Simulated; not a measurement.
No3+, 99 electrons, occupied as [Rn] 5f13.

All-electron calculation, Dirac Kohn-Sham, XLYP, spin-unpolarised, spherical densities, point nucleus; open shells fill j = l - 1/2 first. Program: a radial shooting solver on a logarithmic mesh with Libxc functionals.

Energy parts (eV):
total: -1001746.73
kinetic: 1320924.94
electron-nucleus: -2671453.54
Hartree: 364738.81
exchange-correlation: -15956.94

Orbitals (lengths in bohr, moments of r in powers of bohr; r(max) is where P^2 peaks):
| orbital | occ. | eigenvalue (eV) | r(max) |
|---|---|---|---|
| 1s1/2 | 2 | -150050.2 | 0.006593 |
| 2s1/2 | 2 | -29211.84 | 0.04101 |
| 2p1/2 | 2 | -28236.37 | 0.02828 |
| 2p3/2 | 4 | -21734.49 | 0.03864 |
| 3s1/2 | 2 | -7625.166 | 0.1167 |
| 3p1/2 | 2 | -7186.433 | 0.1073 |
| 3p3/2 | 4 | -5647.893 | 0.1276 |
| 3d3/2 | 4 | -4991.843 | 0.09729 |
| 3d5/2 | 6 | -4701.813 | 0.1025 |
| 4s1/2 | 2 | -2073.640 | 0.2587 |
| 4p1/2 | 2 | -1871.086 | 0.2539 |
| 4p3/2 | 4 | -1449.694 | 0.2920 |
| 4d3/2 | 4 | -1140.201 | 0.2784 |
| 4d5/2 | 6 | -1066.516 | 0.2888 |
| 4f5/2 | 6 | -658.6501 | 0.2400 |
| 4f7/2 | 8 | -637.9390 | 0.2444 |
| 5s1/2 | 2 | -502.8615 | 0.5240 |
| 5p1/2 | 2 | -418.6671 | 0.5341 |
| 5p3/2 | 4 | -307.5143 | 0.6093 |
| 5d3/2 | 4 | -186.9040 | 0.6420 |
| 5d5/2 | 6 | -170.6132 | 0.6651 |
| 5f5/2 | 6 | -37.4539 | 0.7740 |
| 5f7/2 | 7 | -34.9925 | 0.7906 |
| 6s1/2 | 2 | -93.6646 | 1.092 |
| 6p1/2 | 2 | -68.1668 | 1.179 |
| 6p3/2 | 4 | -50.4921 | 1.396 |
| 6d3/2 | 0 | -24.4964 | 1.859 |
| 6d5/2 | 0 | -23.3418 | 1.961 |
| 7s1/2 | 0 | -25.7042 | 2.640 |

The highest occupied level is 5f7/2 at -34.992 eV. The density falls to 0.001 e/bohr^3 at r = 3.29 bohr. Summed over all electrons, <r^2> = 47.25 bohr^2, which gives a Langevin (diamagnetic) susceptibility term of -37.4 x 10^-6 cm^3/mol.

The calculation behind this took 0.24 s of wall time on one thread (processor not recorded).
